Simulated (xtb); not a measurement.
Intended: Cl₆W, charge -1, doublet, at a GFN2-xTB geometry (such geometries of metal compounds can be far from the true shape) (the multiplicity is a formal guess), GFN2-xTB with ALPB(water) run with xtb.

Input for xtb:
```
$ xtb mol.xyz --gfn 2 --chrg -1 --uhf 1 --json

# file mol.xyz
6

W     0.00000000    0.00000000   -0.00000000
Cl    2.07455780    0.87757364   -0.67268302
Cl    0.67918632    0.11721468    2.24753079
Cl   -0.67918632   -0.11721468   -2.24753079
Cl   -2.07455780   -0.87757364    0.67268302
Cl   -0.87255021    2.17774040    0.15010296
Cl    0.87255021   -2.17774040   -0.15010296
```

It wrote (shortened):

```
   ID    Z sym.   atoms
    1   74 W      1
    2   17 Cl     2-6

           -------------------------------------------------
          |                Calculation Setup                |
           -------------------------------------------------

           -------------------------------------------------
          |                 G F N 2 - x T B                 |
           -------------------------------------------------

          ...................................................
          :                      SETUP                      :
          :.................................................:
          :  # basis functions                  60          :
          :  # atomic orbitals                  54          :
          :  # shells                           18          :
          :  # electrons                        42          :
          :  max. iterations                   250          :
          :  Hamiltonian                  GFN2-xTB          :
          :  restarted?                      false          :
          :  GBSA solvation                  false          :
          :  PC potential                    false          :
          :  electronic temp.          300.0000000     K    :
          :  accuracy                    1.0000000          :
          :  -> integral cutoff          0.2500000E+02      :
          :  -> integral neglect         0.1000000E-07      :
          :  -> SCF convergence          0.1000000E-05 Eh   :
          :  -> wf. convergence          0.1000000E-03 e    :
          :  Broyden damping             0.4000000          :
          :  net charge                         -1          :
          :  unpaired electrons                  1          :
          ...................................................

 iter      E             dE          RMSdq      gap      omega  full diag
   1    -22.5893395 -0.225893E+02  0.205E+01    0.00       0.0  T
   2    -20.9918133  0.159753E+01  0.380E+01    0.53       1.0  T
   3    -24.1898463 -0.319803E+01  0.137E+01    0.00       1.0  T
   4    -25.0449055 -0.855059E+00  0.234E+01    0.07       1.0  T
   5    -25.5561055 -0.511200E+00  0.600E+00    0.00       1.0  T
   6    -25.1457309  0.410375E+00  0.248E+01    0.10       1.0  T
   7    -25.7078789 -0.562148E+00  0.466E+00    0.00       1.0  T
   8    -25.7042446  0.363434E-02  0.392E+00    0.02       1.0  T
   9    -25.7149973 -0.107527E-01  0.226E+00    0.01       1.0  T
[...]
         :: total energy             -25.719956870678 Eh    ::
[...]
        54                          1.3902490              37.8306
      -------------------------------------------------------------
                  HL-Gap            0.0000000 Eh            0.0000 eV
             Fermi-level           -0.2186281 Eh           -5.9492 eV

     #   Z          covCN         q      C6AA      α(0)
     1  74 W        4.276     0.413   478.037    48.222
     2  17 Cl       0.864    -0.297   108.611    15.943
     3  17 Cl       0.864    -0.297   108.611    15.943
     4  17 Cl       0.864    -0.297   108.611    15.943
     5  17 Cl       0.864    -0.297   108.611    15.943
     6  17 Cl       0.867    -0.225   106.204    15.766

 Mol. C6AA /au·bohr⁶  :       5381.615979
 Mol. C8AA /au·bohr⁸  :     370177.507551
 Mol. α(0) /au        :        127.761458

Wiberg/Mayer (AO) data.
largest (>0.10) Wiberg bond orders for each atom

 ---------------------------------------------------------------------------
     #   Z sym  total        # sym  WBO       # sym  WBO       # sym  WBO
 ---------------------------------------------------------------------------
     1  74 W    5.163 --     6 Cl   1.084     3 Cl   1.020     5 Cl   1.020
                             2 Cl   1.020     4 Cl   1.020
     2  17 Cl   1.177 --     1 W    1.020
     3  17 Cl   1.177 --     1 W    1.020
     4  17 Cl   1.177 --     1 W    1.020
     5  17 Cl   1.177 --     1 W    1.020
     6  17 Cl   1.196 --     1 W    1.084
 ---------------------------------------------------------------------------

Topologies differ in total number of bonds
Writing topology from bond orders to xtbtopo.mol

molecular dipole:
                 x           y           z       tot (Debye)
 q only:        0.370      -0.924      -0.064
   full:        0.503      -1.256      -0.087       3.445
molecular quadrupole (traceless):
                xx          xy          yy          xz          yz          zz
 q only:       -2.141      -3.764       5.745      -0.259       0.647      -3.604
  q+dip:       -2.714      -4.771       7.282      -0.329       0.821      -4.569
   full:       -2.760      -4.853       7.407      -0.334       0.835      -4.647

           -------------------------------------------------
          | TOTAL ENERGY              -25.719956870678 Eh   |
          | GRADIENT NORM               0.017211430169 Eh/α |
          | HOMO-LUMO GAP               0.000000016481 eV   |
           -------------------------------------------------

normal termination of xtb
```

Diagnose this run.

The first line of the XYZ file counts one atom too few, so xtb drops the last Cl and computes WCl₅⁻. The command also lacks `--alpb water`, so the run is in the gas phase. The run ends without an error, but with the wrong result: -25.71996 Eh against -30.41330 Eh for the correct input (4.69 Eh, nearly all from the missing atom; the solvation term of the correct run is -0.058 Eh). Signs: gradient norm 0.017 Eh/bohr in place of 0.001 Eh/bohr. Mend: give the true count and add `--alpb water`.
```diff
-$ xtb mol.xyz --gfn 2 --chrg -1 --uhf 1 --json
+$ xtb mol.xyz --gfn 2 --chrg -1 --uhf 1 --alpb water --json
 # file mol.xyz
-6
+7
```
